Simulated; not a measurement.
Reaction (atomization): `C=[C](Cl)[GeH3]` → 2 C• + Cl• + Ge• + 5 H•

Gas-phase electronic energies from the program, PBE0-D4/def2-TZVP geometries. CCSD(T)/CBS is the MP2 limit (def2-TZVPP, def2-QZVPP) plus CCSD(T) − MP2 in def2-TZVPP, frozen cores. This one scheme is used for every species, atoms too. For atomizations the MP2-based limit and the directly extrapolated one differ by several kJ/mol either way, and by 10 to 25 for some Ge, Se and Sn compounds, so smaller differences from it don't rank the levels. Functionals use def2-TZVPP. B3LYP here is the variant with VWN-RPA as its local correlation; programs differ in this. HSE06 is defined as in plane-wave codes. Open shells (•) are unrestricted, without spin–orbit coupling. Spin–orbit coupling would lower the free atoms: a little for C, Cl; clearly for Ge. Bonds to Ge are less sure, by a few kJ/mol each and by 10 to 20 or more in all where they break to atoms, as the def2 sets lack core-valence functions. Scalar relativity is left out up to krypton.

```csv
level,ΔE (kcal/mol),difference from CCSD(T)/CBS
LDA (SPW92),829.5,104.5
PBE-D4,736.3,11.3
revPBE-D4,719.4,-5.6
BLYP-D4,718.1,-6.9
r2SCAN-D4,726.7,1.7
PBE0-D4,725.3,0.3
B3LYP-D4,720.6,-4.4
r2SCANh-D4,722.4,-2.6
r2SCAN0-D4,716.3,-8.7
HSE06-D4,725.6,0.6
BHLYP-D4,702.2,-22.8
CAM-B3LYP-D4,722.8,-2.2
ωB97X-V,725.5,0.5
ωB97M-V,722.7,-2.3
B2PLYP,714.1,-10.9
PBE-QIDH,721.3,-3.7
PBE,731.6,6.6
revPBE,705.5,-19.5
BLYP,707.6,-17.4
r2SCAN,725.6,0.6
PBE0,721.2,-3.8
B3LYP,712.8,-12.2
r2SCANh,721.2,-3.8
r2SCAN0,714.9,-10.1
HSE06,721.8,-3.2
BHLYP,696.0,-29.0
CAM-B3LYP,718.7,-6.3
CCSD/def2-SVP,677.1,-47.9
CCSD(T)/def2-SVP,686.1,-38.9
HF/def2-TZVPP,525.9,-199.1
MP2/def2-TZVPP,716.6,-8.4
SCS-MP2/def2-TZVPP,713.1,-11.9
CCSD/def2-TZVPP,696.9,-28.1
CCSD(T)/def2-TZVPP,709.1,-15.9
HF/def2-QZVPP,526.2,-198.8
MP2/def2-QZVPP,725.8,0.8
SCS-MP2/def2-QZVPP,723.8,-1.2
HF/CBS(def2),526.3,-198.7
MP2/CBS(def2),732.5,7.5
CCSD/CBS(def2),712.8,-12.2
CCSD(T)/CBS,725.0,0
```

Largest T1 diagnostic among the species: 0.012.

The D4 term adds +7.8 kcal/mol with B3LYP and +4.0 kcal/mol with PBE0; it sums over pairs of atoms, weighted by their polarisabilities, and B3LYP, whose exchange is more repulsive, gets the larger term. From BLYP to BHLYP (50 % exact exchange), in def2-TZVPP and without D4, ΔE moves by −11.6 kcal/mol: exact exchange takes away binding that semilocal exchange gives to molecules.

Wall times of runs on species here (9 atoms): BLYP-D4/def2-TZVPP single point, 1.4 s; PBE0-D4/def2-TZVPP single point, 2.2 s; B3LYP-D4/def2-TZVPP single point, 3.4 s; CCSD(T)/def2-SVP single point, 3.7 s; MP2/def2-QZVPP single point, 14 s; PBE0-D4/def2-TZVP vibrational analysis, 95 s. They ran on 4 threads of Intel Xeon at 2.6 GHz. The hosts were shared with other jobs. The program was a development build.
